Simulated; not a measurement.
Species: Cf4+. Configuration: [Rn] 5f8 (the NIST ground configuration). All-electron calculation, scalar-relativistic Kohn-Sham, PBE, spin-polarised, spherical densities, point nucleus; open shells are filled with parallel spins first (spin-orbit coupling, left out, can overturn this in heavy ions). Program: a radial shooting solver on a logarithmic mesh with Libxc functionals.

Normalised radial functions P(r) = r R(r), r in bohr:

```
   r/bohr * 5f up (the largest magnitude, 1.05, reaches the edge; | marks zero)
  0.00122                             *
 0.001409                             *
 0.001641                             *
 0.001895                             *
 0.002188                             *
 0.002527                             *
 0.002919                             *
 0.003398                             *
 0.003924                             *
 0.004532                             *
 0.005234                             *
 0.006093                             *
 0.007037                             *
 0.008126                             *
 0.009385                             *
  0.01084                             *
  0.01262                             *
  0.01457                             *
  0.01683                             *
  0.01944                             *
  0.02245                             *
  0.02613                             *
  0.03018                             *
  0.03485                             *
  0.04025                             |*
  0.04648                             |*
  0.05412                             |*
   0.0625                             | *
  0.07218                             |  *
  0.08336                             |   *
  0.09627                             |     *
   0.1121                             |       *
   0.1294                             |         *
   0.1495                             |           *
   0.1726                             |            *
   0.1994                             |             *
   0.2321                             |             *
    0.268                             |           *
   0.3096                             |       *
   0.3575                             |  *
   0.4129                          *  |
   0.4806                  *          |
   0.5551            *                |
   0.6411      *                      |
   0.7404   *                         |
   0.8619  *                          |
   0.9954   *                         |
     1.15      *                      |
    1.328         *                   |
    1.533             *               |
    1.785                  *          |
    2.061                     *       |
    2.381                        *    |
    2.749                          *  |
    3.175                           * |
    3.696                            *|
    4.269                             *
     4.93                             *
```

5f up: eigenvalue -50.517 eV, 1 radial node at r = 0.384 bohr, <r> = 1.07 bohr, 90 % of the charge inside 1.67 bohr.

Cost: the calculation behind this took 0.4 s of wall time on one thread (processor not recorded).
